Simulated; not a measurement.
# Nudged elastic band run: FH6OPSi

Input:

```yaml
crystal:
  periodic: [false, false, false]
  atoms:
    - { symbol: Si, position_ang: [-0.118687, -0.397038, -0.131678] }
    - { symbol: H, position_ang: [0.010346, -0.63469, 1.330628] }
    - { symbol: O, position_ang: [1.35295, -0.332835, -0.870698] }
    - { symbol: H, position_ang: [1.979239, -1.03792, -0.657731] }
    - { symbol: H, position_ang: [-0.783974, 0.882188, -0.454149] }
    - { symbol: F, position_ang: [-1.005782, -1.608472, -0.710147] }
    - { symbol: P, position_ang: [1.934475, 2.720678, 1.46249] }
    - { symbol: H, position_ang: [2.427271, 1.38818, 1.562591] }
    - { symbol: H, position_ang: [1.642414, 2.579415, 0.077198] }
    - { symbol: H, position_ang: [0.618847, 2.337593, 1.854195] }
basis:
  gaussian: { orbitals: "6-31G*" }
hamiltonian:
  xc: r2scan
  dispersion: d4
neb:
  order_check: false
  images: 9
  f_tol: 0.03
  max_iterations: 60
  final_atoms:
    - { symbol: Si, position_ang: [0.45278866, 0.45668144, -0.55617964] }
    - { symbol: H, position_ang: [-0.17549952, -0.02649057, 2.86176127] }
    - { symbol: O, position_ang: [1.78265312, -0.48528486, -0.82876593] }
    - { symbol: H, position_ang: [1.63449319, -1.31220063, -1.3112253] }
    - { symbol: H, position_ang: [-0.27979127, 0.75164225, -1.81811311] }
    - { symbol: F, position_ang: [-0.58829363, -0.33496657, 0.39199015] }
    - { symbol: P, position_ang: [1.08403989, 2.34945145, 0.4623296] }
    - { symbol: H, position_ang: [2.0447254, 1.69176403, 1.28344996] }
    - { symbol: H, position_ang: [2.03320402, 2.64438619, -0.55980704] }
    - { symbol: H, position_ang: [0.06877915, 0.16211628, 3.53725904] }
  initial_path:
    images:
      - { positions_ang: [[-0.118687, -0.397038, -0.131678], [0.010346, -0.63469, 1.330628], [1.35295, -0.332835, -0.870698], [1.979239, -1.03792, -0.657731], [-0.783974, 0.882188, -0.454149], [-1.005782, -1.608472, -0.710147], [1.934475, 2.720678, 1.46249], [2.427271, 1.38818, 1.562591], [1.642414, 2.579415, 0.077198], [0.618847, 2.337593, 1.854195]] }
      - { positions_ang: [[-0.09473564, -0.31727582, -0.10643437], [0.00440923, -0.5051552, 1.42538048], [1.40065145, -0.26813988, -0.80593922], [1.96428615, -1.02307283, -0.65701933], [-0.76222862, 0.94444099, -0.4646608], [-0.95426021, -1.54582603, -0.67520114], [1.80805679, 2.56887464, 1.32581957], [2.41851597, 1.41458389, 1.56747853], [1.67569602, 2.59821674, -0.00633227], [0.59670785, 2.0304525, 1.85960754]] }
      - { positions_ang: [[-0.07078427, -0.23751365, -0.08119073], [-0.00152755, -0.37562041, 1.52013296], [1.4483529, -0.20344475, -0.74118044], [1.94933331, -1.00822566, -0.65630766], [-0.74048324, 1.00669398, -0.4751726], [-0.90273842, -1.48318006, -0.64025527], [1.68163858, 2.41707128, 1.18914915], [2.40976094, 1.44098778, 1.57236605], [1.70897805, 2.61701849, -0.08986253], [0.5745687, 1.72331201, 1.86502008]] }
      - { positions_ang: [[-0.04683291, -0.15775147, -0.0559471], [-0.00746432, -0.24608561, 1.61488544], [1.49605435, -0.13874963, -0.67642166], [1.93438046, -0.99337849, -0.65559599], [-0.71873786, 1.06894697, -0.4856844], [-0.85121663, -1.4205341, -0.60530941], [1.55522038, 2.26526793, 1.05247872], [2.40100591, 1.46739166, 1.57725358], [1.74226007, 2.63582023, -0.1733928], [0.55242955, 1.41617151, 1.87043263]] }
      - { positions_ang: [[-0.02288154, -0.0779893, -0.03070346], [-0.0134011, -0.11655082, 1.70963792], [1.5437558, -0.07405451, -0.61166289], [1.91942761, -0.97853132, -0.65488432], [-0.69699248, 1.13119996, -0.4961962], [-0.79969484, -1.35788813, -0.57036355], [1.42880217, 2.11346457, 0.91580829], [2.39225089, 1.49379555, 1.5821411], [1.7755421, 2.65462198, -0.25692306], [0.5302904, 1.10903102, 1.87584517]] }
      - { positions_ang: [[0.00106982, 0.00177288, -0.00545983], [-0.01933787, 0.01298398, 1.8043904], [1.59145725, -0.00935939, -0.54690411], [1.90447477, -0.96368415, -0.65417265], [-0.6752471, 1.19345294, -0.506708], [-0.74817305, -1.29524216, -0.53541768], [1.30238396, 1.96166121, 0.77913786], [2.38349586, 1.52019944, 1.58702863], [1.80882412, 2.67342372, -0.34045333], [0.50815125, 0.80189052, 1.88125771]] }
      - { positions_ang: [[0.09141359, 0.09275459, -0.11560379], [-0.0505702, 0.00508907, 2.01586457], [1.62969642, -0.10454448, -0.60327647], [1.85047845, -1.03338745, -0.78558318], [-0.59615593, 1.1050908, -0.76898902], [-0.71619717, -1.10318704, -0.34993612], [1.25871515, 2.03921926, 0.71577621], [2.31574177, 1.55451236, 1.52631289], [1.8537001, 2.66761622, -0.38432407], [0.42027683, 0.67393568, 2.21245798]] }
      - { positions_ang: [[0.18175736, 0.1837363, -0.22574775], [-0.08180253, -0.00280584, 2.22733875], [1.6679356, -0.19972958, -0.65964884], [1.79648213, -1.10309074, -0.91699371], [-0.51706476, 1.01672867, -1.03127004], [-0.68422128, -0.91113192, -0.16445455], [1.21504633, 2.11677731, 0.65241456], [2.24798767, 1.58882528, 1.46559716], [1.89857608, 2.66180871, -0.42819481], [0.33240241, 0.54598083, 2.54365824]] }
      - { positions_ang: [[0.27210113, 0.27471801, -0.33589171], [-0.11303486, -0.01070075, 2.43881292], [1.70617477, -0.29491467, -0.7160212], [1.74248582, -1.17279404, -1.04840424], [-0.4379736, 0.92836653, -1.29355107], [-0.6522454, -0.71907681, 0.02102702], [1.17137752, 2.19433535, 0.58905291], [2.18023358, 1.62313819, 1.40488143], [1.94345206, 2.6560012, -0.47206556], [0.24452799, 0.41802598, 2.87485851]] }
      - { positions_ang: [[0.3624449, 0.36569973, -0.44603568], [-0.14426719, -0.01859566, 2.65028709], [1.74441395, -0.39009976, -0.77239357], [1.6884895, -1.24249733, -1.17981477], [-0.35888243, 0.84000439, -1.55583209], [-0.62026951, -0.52702169, 0.20650859], [1.1277087, 2.2718934, 0.52569125], [2.11247949, 1.65745111, 1.3441657], [1.98832804, 2.6501937, -0.5159363], [0.15665357, 0.29007113, 3.20605877]] }
      - { positions_ang: [[0.45278866, 0.45668144, -0.55617964], [-0.17549952, -0.02649057, 2.86176127], [1.78265312, -0.48528486, -0.82876593], [1.63449319, -1.31220063, -1.3112253], [-0.27979127, 0.75164225, -1.81811311], [-0.58829363, -0.33496657, 0.39199015], [1.08403989, 2.34945145, 0.4623296], [2.0447254, 1.69176403, 1.28344996], [2.03320402, 2.64438619, -0.55980704], [0.06877915, 0.16211628, 3.53725904]] }
```

Command:

```bash
$ dft run input.yaml --threads 2 --pin off --max-ram 3072MiB --backend cpu --events-out ev --progress --plain --runs-dir out
```

Output, in part (warnings, iteration lines, the closing report on the highest movable image, with atoms numbered from 0):

```
NEB end point (image 0): max|allowed force component| = 7.529e-3 eV/Å (the criterion of neb.relax_end_points is 1.000e-2)
NEB end point (image 10): max|allowed force component| = 2.550e-2 eV/Å (the criterion of neb.relax_end_points is 1.000e-2)
NEB iter   1: max|band force component| = 1.189e1 eV/Å  barrier→ = 5.2206 eV  barrier← = 5.2672 eV  Δτ_max = 0.2000 Å  (314 SCF iters)
NEB iter   2: max|band force component| = 6.647e0 eV/Å  barrier→ = 3.8031 eV  barrier← = 3.8497 eV  Δτ_max = 0.2000 Å  (282 SCF iters)
NEB iter   3: max|band force component| = 2.470e0 eV/Å  barrier→ = 2.6872 eV  barrier← = 2.7338 eV  Δτ_max = 0.2000 Å  (278 SCF iters)
NEB iter   4: max|band force component| = 1.530e0 eV/Å  barrier→ = 2.5369 eV  barrier← = 2.5836 eV  Δτ_max = 0.1295 Å  (253 SCF iters)
NEB iter   5: max|band force component| = 1.051e0 eV/Å  barrier→ = 2.5161 eV  barrier← = 2.5627 eV  Δτ_max = 0.0842 Å  (252 SCF iters)
NEB iter   6: max|band force component| = 1.108e0 eV/Å  barrier→ = 2.4316 eV  barrier← = 2.4783 eV  CI = image 4  Δτ_max = 0.2000 Å  (252 SCF iters)
NEB iter   7: max|band force component| = 6.169e-1 eV/Å  barrier→ = 2.6067 eV  barrier← = 2.6533 eV  CI = image 4  Δτ_max = 0.1378 Å  (262 SCF iters)
NEB iter   8: max|band force component| = 2.712e-1 eV/Å  barrier→ = 2.5971 eV  barrier← = 2.6437 eV  CI = image 4  Δτ_max = 0.0719 Å  (253 SCF iters)
NEB iter   9: max|band force component| = 2.134e-1 eV/Å  barrier→ = 2.5931 eV  barrier← = 2.6398 eV  CI = image 4  Δτ_max = 0.0725 Å  (258 SCF iters)
NEB iter  10: max|band force component| = 3.291e-1 eV/Å  barrier→ = 2.5913 eV  barrier← = 2.6380 eV  CI = image 4  Δτ_max = 0.0362 Å  (253 SCF iters)
NEB iter  11: max|band force component| = 1.253e-1 eV/Å  barrier→ = 2.5889 eV  barrier← = 2.6355 eV  CI = image 4  Δτ_max = 0.0177 Å  (252 SCF iters)
NEB iter  12: max|band force component| = 6.320e-2 eV/Å  barrier→ = 2.5883 eV  barrier← = 2.6350 eV  CI = image 4  Δτ_max = 0.0161 Å  (246 SCF iters)
NEB iter  13: max|band force component| = 4.985e-2 eV/Å  barrier→ = 2.5880 eV  barrier← = 2.6346 eV  CI = image 4  Δτ_max = 0.0290 Å  (223 SCF iters)
NEB iter  14: max|band force component| = 5.107e-2 eV/Å  barrier→ = 2.5877 eV  barrier← = 2.6343 eV  CI = image 4  Δτ_max = 0.0144 Å  (248 SCF iters)
NEB iter  15: max|band force component| = 3.538e-2 eV/Å  barrier→ = 2.5876 eV  barrier← = 2.6342 eV  CI = image 4  Δτ_max = 0.0144 Å  (221 SCF iters)
NEB iter  16: max|band force component| = 2.381e-2 eV/Å  barrier→ = 2.5875 eV  barrier← = 2.6341 eV  CI = image 4  Δτ_max = 0.0000 Å  (469 SCF iters)
Total energy: -22022.70554085 eV, -809.3195011001 hartree
Atom 0 at     0.236109     0.197307     0.040243 Å, force    -0.005177    -0.012194    -0.001210 eV/Å
Atom 1 at    -0.304626    -0.021236     1.637825 Å, force     0.001688    -0.001224     0.000242 eV/Å
Atom 2 at     1.733289    -0.218934    -0.533671 Å, force     0.009930     0.008904     0.002693 eV/Å
Atom 3 at     1.710986    -1.115929    -0.909643 Å, force    -0.004226    -0.003139    -0.000460 eV/Å
Atom 4 at    -0.708375     1.169757    -0.535793 Å, force    -0.000193    -0.000716    -0.001307 eV/Å
Atom 5 at    -0.507858    -1.235970    -0.216573 Å, force    -0.003297     0.007651     0.001565 eV/Å
Atom 6 at     1.350433     2.239599     1.170986 Å, force    -0.003537     0.007138    -0.002031 eV/Å
Atom 7 at     2.583851     1.569112     1.395159 Å, force     0.003997    -0.002672     0.000839 eV/Å
Atom 8 at     1.666154     2.558250    -0.178156 Å, force     0.000277    -0.000730     0.000864 eV/Å
Atom 9 at     0.297136     0.755143     1.592322 Å, force     0.000538    -0.003018    -0.001196 eV/Å
Dipole moment:     0.029714    -0.300155    -0.124303 e Å
```

It converged. Neighbouring images differ by up to 1.6 eV, so the band resolves the path poorly. A vibrational analysis at the climbing image gives one clearly imaginary mode, 1174i cm⁻¹: a first-order saddle point. The orbitals stay closed-shell, which can raise the energy where a bond breaks towards radicals; this wasn't checked here.

Final band (atoms are numbered from 1 in the order of the input):

```tsv
image	path coordinate (Å)	energy (kcal/mol)	Si1–H2 (Å)	P7–H10 (Å)	Si1–P7 (Å)
0	0.00	0.0	1.49	1.43	4.06
1	0.70	0.5	1.49	1.43	3.89
2	1.40	3.9	1.49	1.43	3.53
3	2.10	21.8	1.51	1.49	3.00
4	2.80	59.7	1.70	1.87	2.59
5	3.48	35.3	2.13	2.20	2.34
6	4.15	15.3	2.58	2.42	2.28
7	4.83	4.1	2.96	2.69	2.25
8	5.50	0.0	3.23	3.11	2.24
9	6.17	-1.0	3.49	3.66	2.24
10	6.85	-1.1	3.51	3.91	2.24
```

Time of the run: 6.5 min on 2 threads of Arm Neoverse V2, with other jobs on the host, peak memory 0.14 GiB.
